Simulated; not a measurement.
Ideal-gas functions of C2H5NSi, SMILES `NC#C[SiH3]` at 800 K and 1 bar, from a frequency run at PBE0-D4/def2-TZVP.

Molar mass 71.15 g/mol, point group Cs (symmetry number 1), electronic degeneracy 1, moments of inertia 7.474, 237.555, 238.841 u Å². Harmonic wavenumbers (cm⁻¹, unscaled): 20, 121, 151, 400, 461, 525, 551, 680, 687, 931, 943, 952, 1180, 1238, 1634, 2220, 2226, 2227, 2301, 3573, 3665.

Use S(trans) = R[1.5 ln M + 2.5 ln T − 1.1517]; rotational temperatures θ = 24.2544 K / I; S(rot) = R[ln(√π/σ · √(T³/θAθBθC)) + 1.5]; for each mode x = 1.438777 ν̃/T, S = R[x/(eˣ − 1) − ln(1 − e⁻ˣ)] and H = RT x/(eˣ − 1); 1 cm⁻¹ = 0.0119627 kJ/mol; R = 8.31446 J/(mol·K).

Task: By hand: the entropy, in J/(mol·K).

Result: Translation 182.6. Rotation: θ = 3.2452, 0.1021, 0.1016 K, giving 114.7. Vibration, mode by mode: 35.96, 21.01, 19.18, 11.23, 10.11, 9.09, 8.72, 7.14, 7.07, 4.94, 4.85, 4.79, 3.46, 3.19, 1.82, 0.78, 0.77, 0.77, 0.69, 0.10, 0.09, in all 155.8. Electronic 0.0. Sum 453.1 J/(mol·K).

Task: By hand: H − E and G − E in kJ/mol, counted from the electronic energy.

Result: Zero-point energy ½ × 26686 × 0.0119627 = 159.6; thermal vibration 56.2; translation, rotation and pV give 4 RT = 26.6. H − E = 242.4 kJ/mol, and G − E = 242.4 − 800 × 453.1/1000 = -120.1 kJ/mol.

Vibration gives 34 % of the entropy, 57.0 J/(mol·K) of it from the modes under 150 cm⁻¹: soft modes count most, and the harmonic formula is weakest for them. The sum counts one conformer and one mirror image; others add a mixing term.

Wall-clock times of runs on this molecule (9 atoms): PBE0-D4/def2-TZVP relaxation, 18 s; PBE0-D4/def2-TZVP vibrational analysis, 2 min. They ran on 2 threads of Arm Neoverse V1. The hosts were shared with other jobs. The program was a development build.
